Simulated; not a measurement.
Rf+, configuration [Rn] 5f14 7s2 7p1 (not the ground configuration).

All-electron calculation, scalar-relativistic Kohn-Sham, SCAN, spin-unpolarised, spherical densities, finite nucleus; meta-GGA in the generalised Kohn-Sham scheme; Fermi nuclear charge, rms radius 5.95 fm (estimated from 0.836 A^(1/3) + 0.57 fm). Program: a radial shooting solver on a logarithmic mesh with Libxc functionals.

Energy parts (eV):
part                       energy
total                 -1046718.80
kinetic                1309265.54
electron-nucleus      -2720453.23
Hartree                 380617.70
exchange-correlation    -16148.81

Orbitals (lengths in bohr, moments of r in powers of bohr):
| orbital | occ. | eigenvalue (eV) | <r^2> | <1/r> |
|---|---|---|---|---|
| 1s | 2 | -157814.3 | 0.0001811 | 156.3 |
| 2s | 2 | -31064.07 | 0.002658 | 36.96 |
| 2p | 6 | -24474.13 | 0.002576 | 28.36 |
| 3s | 2 | -8167.431 | 0.01711 | 13.41 |
| 3p | 6 | -6381.841 | 0.01948 | 11.05 |
| 3d | 10 | -5117.541 | 0.01647 | 10.07 |
| 4s | 2 | -2244.164 | 0.07709 | 5.870 |
| 4p | 6 | -1662.999 | 0.09365 | 4.969 |
| 4d | 10 | -1178.830 | 0.1012 | 4.469 |
| 4f | 14 | -703.4127 | 0.09414 | 4.122 |
| 5s | 2 | -541.3568 | 0.3093 | 2.731 |
| 5p | 6 | -353.5405 | 0.4027 | 2.300 |
| 5d | 10 | -183.9918 | 0.5347 | 1.946 |
| 6s | 2 | -88.7905 | 1.472 | 1.162 |
| 6p | 6 | -45.5870 | 2.374 | 0.8856 |
| 5f | 14 | -29.7561 | 1.052 | 1.412 |
| 7s | 2 | -14.4151 | 9.685 | 0.4315 |
| 7p | 1 | -7.4446 | 18.46 | 0.3051 |

The highest occupied level is 7p at -7.445 eV. Summed over all electrons, <r^2> = 81.51 bohr^2, which gives a Langevin (diamagnetic) susceptibility term of -64.6 x 10^-6 cm^3/mol. The electron density at the nucleus is 1.95e+07 e/bohr^3 (large components only).

The calculation behind this took 0.26 s (wall time) on one thread (processor not recorded).
